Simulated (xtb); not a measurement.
xtb was given this input:
```
$ xtb mol.xyz --gfn 1 --chrg 1 --json

# file mol.xyz
4

C     -1.70027081    -0.01933978    -0.01336973
I      0.27737169     0.00315497     0.00218105
H     -2.26005831     0.91811032    -0.04479860
H     -2.23901642    -0.96928517     0.00942106
```

Q: What does this run give for the HOMO-LUMO gap, partial charges in atom order, total energy?

A: 
```yaml
HOMO-LUMO gap: 1.89 eV
partial_charges_in_atom_order: C1 0.23, I2 0.45, H3 0.16, H4 0.16
total_energy: -6.5423 Eh
```
